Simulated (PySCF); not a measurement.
The same groups moved round the core (styrene silyl+mercapto). All species are isolated molecules in the gas phase. One relaxed conformer stands for each flexible species; it need not be the lowest. Strings in code marks are SMILES.

The S1 excitation (TDA) from two functionals at the same geometries (B3LYP-D3(BJ)/def2-SVP), both in PySCF: PBE-D3(BJ)/def2-TZVP and ωB97X-D3(BJ)/def2-TZVP. Excitations are Tamm–Dancoff values on a coarser integration grid. The basis has no diffuse functions, so Rydberg states are missing or too high.

| species | PBE-D3(BJ)/def2-TZVP (eV) |
|---|---|
| `[SiH3]C(=C)c1ccccc1S` (Si–C–C–C torsion -98°, C–C–S–H torsion 22°) | 3.72 |
| `C=Cc1cc(S)ccc1[SiH3]` (C–C–C–C torsion -23°, C–C–S–H torsion 2°) | 3.54 |
| `C=Cc1cc([SiH3])ccc1S` (C–C–C–C torsion 34°, C–C–S–H torsion 38°) | 3.72 |
| `C=Cc1ccc(S)cc1[SiH3]` (C–C–C–C torsion 16°, C–C–S–H torsion -2°) | 3.93 |

### Question
What does ωB97X-D3(BJ)/def2-TZVP give for each?

### Answer

- `[SiH3]C(=C)c1ccccc1S` (Si–C–C–C torsion -98°, C–C–S–H torsion 22°): 5.16
- `C=Cc1cc(S)ccc1[SiH3]` (C–C–C–C torsion -23°, C–C–S–H torsion 2°): 4.81
- `C=Cc1cc([SiH3])ccc1S` (C–C–C–C torsion 34°, C–C–S–H torsion 38°): 4.87
- `C=Cc1ccc(S)cc1[SiH3]` (C–C–C–C torsion 16°, C–C–S–H torsion -2°): 4.83
Over these rows, drawn at random from the members with no instability flagged (it was tested for open shells, ions and some series alone), PBE minus ωB97X-D3(BJ): mean -1.19 eV, from -1.44 eV to -0.90 eV.
